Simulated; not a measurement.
Consider the atomization: `BC[SiH2]CC` → B• + 3 C• + 11 H• + Si•.

Isolated molecules relaxed with PBE0-D4/def2-TZVP; ΔE leaves out vibrations. CBS: MP2 limit from def2 TZ/QZ plus the TZ coupled-cluster correction, frozen cores. This one scheme is used for every species, atoms too. DFT in def2-TZVPP. B3LYP here is the variant with VWN-RPA as its local correlation; programs differ in this. No spin–orbit coupling; open shells (•) take unrestricted orbitals. Spin–orbit coupling would lower the free atoms: a little for B, C, Si. Each species was taken in one conformer, which may not be the lowest.

| level | ΔE (kJ/mol) | difference from CCSD(T)/CBS |
| --- | --- | --- |
| PBE-D4 | 5906.2 | 56.1 |
| r2SCAN-D4 | 5876.8 | 26.7 |
| PBE0-D4 | 5873.2 | 23.1 |
| B3LYP-D4 | 5871.8 | 21.7 |
| ωB97X-V | 5875.9 | 25.8 |
| ωB97M-V | 5878.7 | 28.6 |
| B2PLYP | 5803.1 | -47.0 |
| PBE | 5873.6 | 23.5 |
| r2SCAN | 5868.3 | 18.2 |
| PBE0 | 5845.5 | -4.6 |
| B3LYP | 5819.8 | -30.3 |
| HF/def2-TZVPP | 4535.4 | -1314.7 |
| MP2/def2-TZVPP | 5758.9 | -91.2 |
| SCS-MP2/def2-TZVPP | 5768.4 | -81.7 |
| CCSD/def2-TZVPP | 5675.7 | -174.4 |
| CCSD(T)/def2-TZVPP | 5731.9 | -118.2 |
| HF/def2-QZVPP | 4540.9 | -1309.2 |
| MP2/def2-QZVPP | 5828.6 | -21.5 |
| SCS-MP2/def2-QZVPP | 5847.2 | -2.9 |
| HF/CBS(def2) | 4541.9 | -1308.2 |
| MP2/CBS(def2) | 5877.1 | 27.0 |
| CCSD/CBS(def2) | 5793.8 | -56.3 |
| CCSD(T)/CBS | 5850.1 | 0 |

Largest T1 diagnostic among the species: 0.014.

In def2-TZVPP, CCSD(T) changes the Hartree–Fock value by +1196.5 kJ/mol (the triples alone add +56.3 kJ/mol) and MP2 changes it by +1223.5 kJ/mol; breaking electron pairs costs correlation energy, which Hartree–Fock lacks. From PBE to PBE0 (25 % exact exchange), in def2-TZVPP and without D4, ΔE moves by −28.1 kJ/mol: exact exchange takes away binding that semilocal exchange gives to molecules.

For atomizations the MP2-based limit and the directly extrapolated one differ by several kJ/mol either way, and by 10 to 25 for some Ge, Se and Sn compounds, so smaller differences from it don't rank the levels.

Wall times of runs on species here (16 atoms): PBE-D4/def2-TZVPP single point, 4.3 s; r2SCAN-D4/def2-TZVPP single point, 7.5 s; B3LYP-D4/def2-TZVPP single point, 8.5 s; wB97M-V/def2-TZVPP single point, 19 s; MP2/def2-QZVPP single point, 49 s; CCSD(T)/def2-TZVPP single point, 21 min. They ran on 4 threads of Arm Neoverse V1. The hosts were shared, so the times are rough. The program was a development build.
